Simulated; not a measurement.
The numbers below are computed, except where a source is named.
Ionisation ladder of hafnium, from Hf to Hf21+. Each ion is in the ground configuration listed by NIST, and IE = E(next ion) - E(this ion). Code: a radial shooting solver on a logarithmic mesh with Libxc functionals. Model: scalar-relativistic Kohn-Sham, PBE, spin-unpolarised, spherical densities, point nucleus.

| species | configuration | IE, Delta-SCF (eV) | <r> HOMO (bohr) | IE, NIST (eV) | kind | error (eV) |
|---|---|---|---|---|---|---|
| Hf | [Xe] 4f14 5d2 6s2 | 6.499 | 2.51 | 6.825 | exp. | -0.326 |
| Hf+ | [Xe] 4f14 5d1 6s2 | 15.658 | 2.17 | 14.61 | theory | +1.048 |
| Hf2+ | [Xe] 4f14 5d2 | 21.794 | 2.12 | 22.55 | theory | -0.756 |
| Hf3+ | [Xe] 4f14 5d1 | 32.853 | 1.94 | 33.37 | semi-emp. | -0.517 |
| Hf4+ | [Xe] 4f14 | 69.723 | 0.669 | 68.37 | semi-emp. | +1.353 |
| Hf5+ | [Xe] 4f13 | 102.31 | 0.643 | 98 | theory | +4.3 |
| Hf6+ | [Kr] 4d10 4f13 5s2 5p5 | 119.68 | 0.637 | 118 | theory | +1.7 |
| Hf7+ | [Kr] 4d10 4f13 5s2 5p4 | 137.53 | 0.631 | 137 | theory | +0.5 |
| Hf8+ | [Kr] 4d10 4f13 5s2 5p3 | 155.83 | 0.625 | 157 | theory | -1.2 |
| Hf9+ | [Kr] 4d10 4f13 5s2 5p2 | 177.18 | 0.619 | 187 | theory | -9.8 |
| Hf10+ | [Kr] 4d10 4f12 5s2 5p2 | 196.72 | 1.14 | 209 | theory | -12.3 |
| Hf11+ | [Kr] 4d10 4f12 5s2 5p1 | 216.37 | 1.12 | 230 | theory | -13.6 |
| Hf12+ | [Kr] 4d10 4f12 5s2 | 254.45 | 0.590 | 270 | theory | -15.5 |
| Hf13+ | [Kr] 4d10 4f11 5s2 | 302.97 | 0.574 | 310 | theory | -7.0 |
| Hf14+ | [Kr] 4d10 4f11 5s1 | 325.63 | 0.569 | 334 | theory | -8.4 |
| Hf15+ | [Kr] 4d10 4f11 | 341.50 | 0.564 | 359 | theory | -17.5 |
| Hf16+ | [Kr] 4d10 4f10 | 378.30 | 0.551 | 399 | theory | -20.7 |
| Hf17+ | [Kr] 4d10 4f9 | 416.47 | 0.538 | 440 | theory | -23.5 |
| Hf18+ | [Kr] 4d10 4f8 | 455.95 | 0.527 | 481 | theory | -25.1 |
| Hf19+ | [Kr] 4d10 4f7 | 496.71 | 0.516 | 520 | theory | -23.3 |
| Hf20+ | [Kr] 4d10 4f6 | 538.72 | 0.506 | 570 | theory | -31.3 |
| Hf21+ | [Kr] 4d10 4f5 | 581.95 | 0.497 | 610 | theory | -28.1 |

Reference values: NIST Atomic Spectra Database (exp. = measured, semi-emp. = semi-empirical, theory = theoretical value adopted there). The ionisation energy per charge of the ion left behind rises most, in proportion, at Hf4+ ([Xe] 4f14), from 8.213 to 13.945 eV. Against the entries that are not theoretical the mean signed error is -1.5 % and the largest -4.8 %. Spin polarisation and multiplet splitting are left out, so open shells lie too high by an amount that depends on their filling. Spin-orbit splitting is averaged out at the scalar-relativistic level.

Beside tabulated values, note that spin-unpolarised runs miss the spin-polarisation part of the exchange energy of open shells.

Run times: 23 timed runs behind this took 0.11 to 3 s of wall time each (median 0.14 s), on one thread (processor not recorded).
